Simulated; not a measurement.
The francium ion Fr63+, 24 electrons, occupied as [Ar] 3d6. All-electron calculation, scalar-relativistic Kohn-Sham, PBE, spin-unpolarised, spherical densities, point nucleus. Program: a radial shooting solver on a logarithmic mesh with Libxc functionals. Some entries of the table are withheld. Estimate them.

orbital  occ.  eigenvalue (eV)  <r^2> (bohr^2)
1s          2        -105845.8       0.0003050
2s          2              (1)             (2)
2p          6        -20010.58        0.003955
3s          2        -8515.668         0.02734
3p          6              (3)         0.02815
3d          6        -7003.157         0.02262
4s          0              (4)             (5)
4p          0              (6)          0.1064

Answer. 
(1) 2s eigenvalue (eV): -22875.77
(2) 2s <r^2> (bohr^2): 0.004551
(3) 3p eigenvalue (eV): -7693.976
(4) 4s eigenvalue (eV): -4353.958
(5) 4s <r^2> (bohr^2): 0.10000
(6) 4p eigenvalue (eV): -4032.991

Cost: the run behind this needed 0.09 s of wall time on one thread (processor not recorded).
